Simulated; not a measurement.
Reaction (formal exchange of groups at the Sb–N bond): `[NH2][SbH2]` + `N=C(Br)I` → `[SbH2][I]` + `N=C(N)Br`

Isolated molecules relaxed with PBE0-D4/def2-TZVP; ΔE leaves out vibrations. CCSD(T)/CBS adds triple-zeta CCSD(T) − MP2 to the extrapolated MP2 energy (def2 sets, frozen cores). DFT in def2-TZVPP. B3LYP here is the variant with VWN-RPA as its local correlation; programs differ in this. HSE06 is defined as in plane-wave codes. def2 core potentials past Kr. For Br, I, Sb outer-core shells are correlated without core-valence functions, which leaves a few kJ/mol of doubt a bond. Scalar relativity is left out up to krypton. One conformer a species, not always the lowest.

`[NH2][SbH2]`:

```xyz
6

N     0.856   -0.252   -0.561
Sb   -0.824    0.821   -0.146
H     1.064   -0.970    0.120
H     0.793   -0.692   -1.471
H    -1.703   -0.361    0.749
H    -0.185    1.455    1.308
```

`N=C(Br)I`:

Z-matrix (Å, degrees):
```
C
Br 1 1.891
I 1 2.124 2 113.4
N 1 1.237 2 120.4 3 -180.0
H 4 1.017 1 114.3 2 180.0
```

`[SbH2][I]`:

Z-matrix (Å, degrees):
```
Sb
I 1 2.724
H 1 1.711 2 94.0
H 1 1.711 2 94.0 3 90.7
```

`N=C(N)Br`:

```xyz
7

N    -0.200    1.492   -0.028
C    -0.353    0.267    0.181
N     0.336   -0.813   -0.283
Br   -1.822   -0.285    1.283
H     0.602    1.685   -0.627
H     1.239   -0.646   -0.693
H     0.198   -1.700    0.166
```

Problem. Is it downhill or uphill in electronic energy at CCSD(T)/CBS, and by how much? (An estimate is asked.)

Solution. Computed: Downhill: ΔE = -1.43 eV.

Problem. What do these levels give: PBE0-D4, r2SCANh-D4, HSE06-D4, PBE-QIDH, PBE, r2SCAN, B3LYP, HSE06, MP2/def2-SVP, CCSD(T)/def2-SVP, HF/def2-QZVPP, SCS-MP2/def2-QZVPP? (An estimate is asked.)

Solution. The calculation gave: PBE0-D4 -1.62, r2SCANh-D4 -1.59, HSE06-D4 -1.62, PBE-QIDH -1.59, PBE -1.49, r2SCAN -1.55, B3LYP -1.55, HSE06 -1.63, MP2/def2-SVP -1.70, CCSD(T)/def2-SVP -1.69, HF/def2-QZVPP -1.81, SCS-MP2/def2-QZVPP -1.39 eV.

Largest T1 diagnostic among the species: 0.013.

From BLYP to BHLYP (50 % exact exchange), in def2-TZVPP and without D4, ΔE moves by −0.27 eV. In def2-TZVPP, CCSD(T) changes the Hartree–Fock value by +0.46 eV (the triples alone add +0.07 eV) and MP2 changes it by +0.44 eV.

Wall times of runs on species here (4 to 7 atoms): PBE0-D4/def2-TZVPP single point (4 runs), 1.1 to 2.7 s each; CCSD(T)/def2-SVP single point (4 runs), 1.4 to 6.5 s each; r2SCANh-D4/def2-TZVPP single point (4 runs), 2.1 to 4.1 s each; PBE0-D4/def2-TZVP relaxation (4 runs), 10 to 25 s each; CCSD(T)/def2-TZVPP single point (4 runs), 12 to 79 s each; PBE0-D4/def2-TZVP vibrational analysis (4 runs), 22 to 86 s each. They ran on 2 to 4 threads of Arm Neoverse V1 or Intel Xeon Platinum 8488C (where recorded). Some hosts were shared, so the times are rough. The program was a development build.
